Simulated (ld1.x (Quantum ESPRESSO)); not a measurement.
# Transferability test, ultrasoft potential for In (Z = 49)

| Property | Result |
| --- | --- |
| Element | indium (In) |
| Generator | ld1.x (Quantum ESPRESSO) 7.5 |
| Type | ultrasoft |
| Functional | LDA (PZ) |
| Relativity | scalar-relativistic |
| Frozen core | [Kr] |
| Valence charge | 13 |
| Reference configuration | 4d10 5s2 5p1 |
| Partial waves | 5s (bound): rcut 1.90, rcutus 2.10 bohr; 5s channel at 0.15 Ry: rcut 1.90, rcutus 2.10 bohr; 5p (bound): rcut 2.30, rcutus 2.75 bohr; 5p channel at 0.1 Ry: rcut 2.30, rcutus 2.75 bohr; 4d (bound): rcut 0.75, rcutus 1.00 bohr; 4d channel at -0.35 Ry: rcut 0.75, rcutus 1.00 bohr |
| Local potential | all-electron potential smoothed inside 1.30 bohr (lloc = -2) |
| Core correction | none |
| Augmentation charge | PSQ, radius 0.85 bohr |

Energies are relative to the spin-unpolarised reference configuration 4d10 5s2 5p1; without spin polarisation the order of configurations can differ from experiment. Spin-polarised rows fill each open shell by Hund’s rule, majority spin first.

```tsv
valence configuration	charge	ΔE all-electron (eV)	error AE − PS (meV)
4d10 5s2 5p0	+1	5.595	-0.7
4d10 5s1 5p0	+2	25.255	+7.3
4d10 5s0 5p0	+3	53.995	+48
4d10 5s0 5p3	0	12.162	+5.9
4d10 5s1 5p1	+1	12.290	+1.9
4d9 5s2 5p2	0	18.201	-36
4d10 5s2 5p0.5	+0.5	2.046	-0.3
4d10 5s2 5p1 (spin-polarised)	0	-0.117	+1.1
4d10 5s1 5p0 (spin-polarised)	+2	25.031	+18
```

Note: ghost state, extra bound levels that the all-electron valence spectrum of the same l lacks: s at -16.1 eV. A true bound ghost makes a file unfit for plane-wave use.

The run behind this took 2 s of wall time on one thread (processor not recorded).
